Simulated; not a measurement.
The numbers below are computed, except where a source is named.
All-electron atom: the thorium ion Th44+ in [Kr] 4d10.

Code: a radial shooting solver on a logarithmic mesh with Libxc functionals. Model: Dirac Kohn-Sham, exchange-only PBE, spin-unpolarised, spherical densities, finite nucleus; Fermi nuclear charge, rms radius 5.7848 fm.

Energy parts (eV):
total: -688349.49
kinetic: 839168.12
electron-nucleus: -1675347.87
Hartree: 158052.12
exchange: -10221.86

Orbitals (lengths in bohr, moments of r in powers of bohr; r(90%) holds 90 % of the orbital's charge):
orbital  occ.  eigenvalue (eV)      <r>  r(90%)  small-component weight
1s1/2       2        -111625.0  0.01411  0.0261                1.21e-01
2s1/2       2        -22277.40  0.05848  0.0924                2.84e-02
2p1/2       2        -21554.31  0.04746  0.0801                2.85e-02
2p3/2       4        -18122.53  0.05742  0.0933                2.43e-02
3s1/2       2        -7031.137   0.1512   0.223                9.83e-03
3p1/2       2        -6703.527   0.1421   0.215                9.78e-03
3p3/2       4        -5905.536   0.1595   0.238                8.59e-03
3d3/2       4        -5382.005   0.1377   0.214                8.43e-03
3d5/2       6        -5218.066   0.1429   0.220                8.13e-03
4s1/2       2        -3026.459   0.3119   0.443                4.06e-03
4p1/2       2        -2879.997   0.3079   0.443                3.98e-03
4p3/2       4        -2634.954   0.3356   0.480                3.58e-03
4d3/2       4        -2403.868   0.3245   0.474                3.41e-03
4d5/2       6        -2354.465   0.3321   0.484                3.31e-03

The highest occupied level is 4d5/2 at -2354.5 eV. The density falls to 0.001 e/bohr^3 at r = 0.94 bohr. For comparison, the ionisation energy in NIST's Atomic Spectra Database is 2390 eV (theoretical). In exact Kohn-Sham theory the highest level is minus the ionisation energy, but local and semilocal functionals leave it too shallow, through self-interaction and a potential that decays too fast; potentials with the right tail come closer. The electron density at the nucleus is 5.212e+06 e/bohr^3.

Time and hardware: the calculation behind this took 0.09 s of wall time on one thread (processor not recorded).
